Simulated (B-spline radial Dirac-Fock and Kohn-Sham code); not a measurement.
# X-ray emission lines of Rf²⁺

System: the Rf²⁺ ion in the configuration 1s2 2s2 2p6 3s2 3p6 3d10 4s2 4p6 4d10 4f14 5s2 5p6 5d10 5f14 6s2 6p6 7s2 (predicted ground configuration).

The run's input, task.json:

```json
{"items": [{
  "Z": 104,
  "q": 2,
  "cfg": [[1, 0, 2], [2, 0, 2], [2, 1, 6], [3, 0, 2], [3, 1, 6], [3, 2, 10], [4, 0, 2], [4, 1, 6], [4, 2, 10], [4, 3, 14], [5, 0, 2], [5, 1, 6], [5, 2, 10], [5, 3, 14], [6, 0, 2], [6, 1, 6], [7, 0, 2]],
  "A": 267,
  "rrms": 5.9532,
  "do": ["binding"]
}]}
```

Run with: `python xray_run.py task.json out`

These are calculated numbers from a B-spline atomic structure program; the model is Dirac-Fock energy differences between relaxed states, corrected for Breit and QED terms. A line energy is the difference of two single-hole energies; the list is a selection of electric-dipole transitions between resolved j subshells. The model has no electron correlation.

| line | energy (eV) | wavelength (Å) |
| --- | --- | --- |
| Kβ2' (K-N3) | 155220.2 | 0.079876 |
| Kβ2'' (K-N2) | 154747.0 | 0.080121 |
| Kβ1 (K-M3) | 150768.5 | 0.082235 |
| Kβ3 (K-M2) | 149068.4 | 0.083173 |
| Kα1 (K-L3) | 133928.0 | 0.092575 |
| Kα2 (K-L2) | 126826.7 | 0.097759 |
| Lγ4 (L1-O3) | 30648.0 | 0.40454 |
| Lγ6 (L2-O4) | 29780.6 | 0.41633 |
| Lγ3 (L1-N3) | 29397.7 | 0.42175 |
| Lγ2 (L1-N2) | 28924.5 | 0.42865 |
| Lγ1 (L2-N4) | 28730.6 | 0.43154 |
| Lγ5 (L2-N1) | 27703.4 | 0.44754 |
| Lβ3 (L1-M3) | 24946.0 | 0.49701 |
| Lβ1 (L2-M4) | 24644.4 | 0.50309 |
| Lβ4 (L1-M2) | 23245.9 | 0.53336 |
| Lβ5 (L3-O5) | 22697.8 | 0.54624 |
| Lβ7 (L3-O1) | 22325.1 | 0.55536 |
| Lη (L2-M1) | 21780.7 | 0.56924 |
| Lβ2 (L3-N5) | 21711.3 | 0.57106 |
| Lβ15 (L3-N4) | 21629.3 | 0.57322 |
| Lβ6 (L3-N1) | 20602.1 | 0.60180 |
| Lα1 (L3-M5) | 17855.7 | 0.69437 |
| Lα2 (L3-M4) | 17543.1 | 0.70674 |
| Lℓ (L3-M1) | 14679.4 | 0.84462 |
| Mγ (M3-N5) | 4870.8 | 2.5454 |
| Mβ (M4-N6) | 4613.2 | 2.6876 |
| Mα1 (M5-N7) | 4323.2 | 2.8679 |
| Mα2 (M5-N6) | 4300.6 | 2.8830 |
| Mζ1 (M5-N3) | 3436.5 | 3.6079 |
| Mζ2 (M4-N2) | 3275.9 | 3.7848 |
